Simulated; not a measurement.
Q: All-electron calculation, scalar-relativistic Kohn-Sham, r2SCAN, spin-polarised, spherical densities, finite nucleus; open shells are filled with parallel spins first (spin-orbit coupling, left out, can overturn this in heavy ions); meta-GGA in the generalised Kohn-Sham scheme; Fermi nuclear charge, rms radius of each element as measured or else 0.836 A^(1/3) + 0.57 fm. Program: a radial shooting solver on a logarithmic mesh with Libxc functionals. Each species is in its NIST ground configuration. Rank Ac+, Pu+, Md+, Cm+, Cf+, Pa+, Am+, No+, Lr+, Bk+, Fm+, U+, Th+, Es+, Np+ by radius at which the density is 0.001 e/bohr^3 (bohr), largest first.

A: Ac+ 5.19, Th+ 5.13, Pa+ 5.07, U+ 5.02, Cm+ 4.85, Np+ 4.72, Lr+ 4.59, Pu+ 4.56, Am+ 4.51, Bk+ 4.46, Cf+ 4.43, Es+ 4.40, Fm+ 4.37, Md+ 4.34, No+ 4.31.

Run times: 30 timed runs behind this took 0.35 to 0.46 s of wall time each (median 0.41 s), on one thread (processor not recorded).
